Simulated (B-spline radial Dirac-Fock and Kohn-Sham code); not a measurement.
Diagram lines of Po⁴⁺

System: Po⁴⁺, [Xe] 4f14 5d10 6s2.

The run's input, task.json:

```json
{"items": [{
  "Z": 84,
  "q": 4,
  "cfg": [[1, 0, 2], [2, 0, 2], [2, 1, 6], [3, 0, 2], [3, 1, 6], [3, 2, 10], [4, 0, 2], [4, 1, 6], [4, 2, 10], [4, 3, 14], [5, 0, 2], [5, 1, 6], [5, 2, 10], [6, 0, 2]],
  "A": 209,
  "rrms": 5.5628,
  "do": ["binding"]
}]}
```

Command: `python xray_run.py task.json out`

The computed values come from a radial finite-basis atomic code: Dirac-Fock ΔSCF + Breit + QED. A line energy is the difference of two single-hole energies; the list is a selection of electric-dipole transitions between resolved j subshells. Electron correlation is not included.

```csv
line,energy (keV),wavelength (Å)
Kβ2' (K-N3),92.374,0.13422
Kβ2'' (K-N2),92.237,0.13442
Kβ1 (K-M3),89.797,0.13807
Kβ3 (K-M2),89.246,0.13892
Kα1 (K-L3),79.285,0.15638
Kα2 (K-L2),76.857,0.16132
Lγ4 (L1-O3),16.829,0.73674
Lγ3 (L1-N3),16.214,0.76469
Lγ6 (L2-O4),16.206,0.76505
Lγ2 (L1-N2),16.076,0.77124
Lγ1 (L2-N4),15.739,0.78775
Lγ5 (L2-N1),15.243,0.81338
Lβ5 (L3-O5),13.781,0.89965
Lβ3 (L1-M3),13.636,0.90925
Lβ7 (L3-O1),13.627,0.90982
Lβ1 (L2-M4),13.443,0.92230
Lβ2 (L3-N5),13.337,0.92966
Lβ15 (L3-N4),13.311,0.93145
Lβ4 (L1-M2),13.085,0.94754
Lβ6 (L3-N1),12.815,0.96749
Lη (L2-M1),12.077,1.0266
Lα1 (L3-M5),11.129,1.1140
Lα2 (L3-M4),11.015,1.1256
Lℓ (L3-M1),9.6487,1.2850
Mγ (M3-N5),2.8250,4.3888
Mβ (M4-N6),2.6123,4.7462
Mα1 (M5-N7),2.5036,4.9523
Mα2 (M5-N6),2.4978,4.9637
Mζ1 (M5-N3),1.9601,6.3254
Mζ2 (M4-N2),1.9369,6.4013
```
